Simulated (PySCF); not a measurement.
**Structure from NMR data**

The spectra below were simulated for a compound C$_{7}$H$_{12}$F$_{2}$.

$^{1}$H NMR (400 MHz, computed): δ 1.21 (s, 12H).

$^{13}$C{$^{1}$H} NMR (computed): δ 124.2 (C), 28.0 (C, 2C), 18.1 (CH3, 4C).

[PySCF 2.14: shieldings: GIAO PBE0/pcSseg-1; geometry: GFN2-xTB; one conformer; relativity neglected; fast rotation and ring inversion assumed for equivalent nuclei; no solvent]

δ = σ(ref) − σ, references computed at the same level: $^{1}$H (σref 31.72) and $^{13}$C (σref 186.93) against TMS.

**Question.** Which candidate is it?
A. FC(F)C1CCCCC1
B. CC/C(=C/CF)CCF
C. C=C(C(F)F)C(C)(C)C
D. CC1(C)C(C)(C)C1(F)F

**Answer.** D. 

- Rings plus π bonds: 1 (1 ring in the answer).
- 3 carbon signals for 7 carbons: some carbons are equivalent by symmetry or fast rotation.
- Carbon types of the structure: 3 × C, 4 × CH3, which accounts for all hydrogens.
- δC 124.2, 28.0: three-membered-ring carbon.
- δC 18.1: methyl carbon; a saturated carbon with 1 carbon neighbour and no heteroatom attached.
- δH 1.21: hydrogen on a methyl carbon; far from electronegative atoms and π systems.

The others: CC/C(=C/CF)CCF would give 7 carbon signals, not 3; C=C(C(F)F)C(C)(C)C would give 5 carbon signals, not 3; FC(F)C1CCCCC1 would give 5 carbon signals, not 3.

Splittings by $^{19}$F in the carbon and heteronuclear signals aren't shown, as no couplings were computed. Shifts are as computed. Against solution values, carbons near 30 ppm lie about +3 ppm off and those near 130 ppm about +5 ppm. Of 1211 compounds with measured shifts, 218 miss one by over three times the rms of a fit or turn the order of signals round; such compounds aren't used in these exercises.

Time and hardware: 4 timed runs behind this (PBE0/pcSseg-1 NMR shielding; inputs of 21 atoms) took 39 s to 1.8 min of wall time each, on one thread of Arm Neoverse N1 or Intel Xeon at 2.5 GHz (where recorded). Some hosts were shared, so the times are rough.
